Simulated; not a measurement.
Dispersion coefficients C6 (hartree bohr^6) between ground-configuration atoms and ions, from the Casimir-Polder integral (3/pi) of alpha_A(iw) alpha_B(iw). Method: scalar-relativistic Kohn-Sham, LDA (Slater exchange, VWN5 correlation), spin-polarised, spherical densities, finite nucleus; open shells are filled with parallel spins first (spin-orbit coupling, left out, can overturn this in heavy ions); Fermi nuclear charge, rms radius of each element as measured or else 0.836 A^(1/3) + 0.57 fm; computed with a radial shooting solver on a logarithmic mesh with Libxc functionals. Response by self-consistent Sternheimer equations with the Hartree and adiabatic LDA kernel, the relativistic mass of each level held fixed and spin-orbit coupling left out. For heavy and open-shell atoms this level of theory can miss by tens of per cent.

\begin{tabular}{lrrrrrrr}
C6 & Es & Es+ & Es2+ & Es3+ & Es4+ & Es5+ & Es6+ \\ \hline
Es & 1596 &  &  &  &  &  &  \\
Es+ & 792.0 & 411.1 &  &  &  &  &  \\
Es2+ & 268.3 & 155.9 & 75.38 &  &  &  &  \\
Es3+ & 204.5 & 122.0 & 61.97 & 51.42 &  &  &  \\
Es4+ & 166.3 & 100.7 & 52.72 & 44.00 & 37.81 &  &  \\
Es5+ & 140.0 & 85.69 & 45.77 & 38.36 & 33.06 & 28.98 &  \\
Es6+ & 120.5 & 74.34 & 40.30 & 33.88 & 29.27 & 25.71 & 22.84 \\
\end{tabular}

Static polarisabilities (bohr^3): Es ([Rn] 5f11 7s2) 113.6, Es+ ([Rn] 5f11 7s1) 47.01, Es2+ ([Rn] 5f11) 10.53, Es3+ ([Rn] 5f10) 7.254, Es4+ ([Rn] 5f9) 5.621, Es5+ ([Rn] 5f8) 4.596, Es6+ ([Rn] 5f7) 3.878. The combination rule 2 Ca Cb / ((alpha_b/alpha_a) Ca + (alpha_a/alpha_b) Cb) gives 143.2 for Es4+-Es, against 166.3 from the integral.

Cost: 7 timed runs behind this took 4.4 to 5 s of wall time each (median 4.6 s), on one thread (processor not recorded).
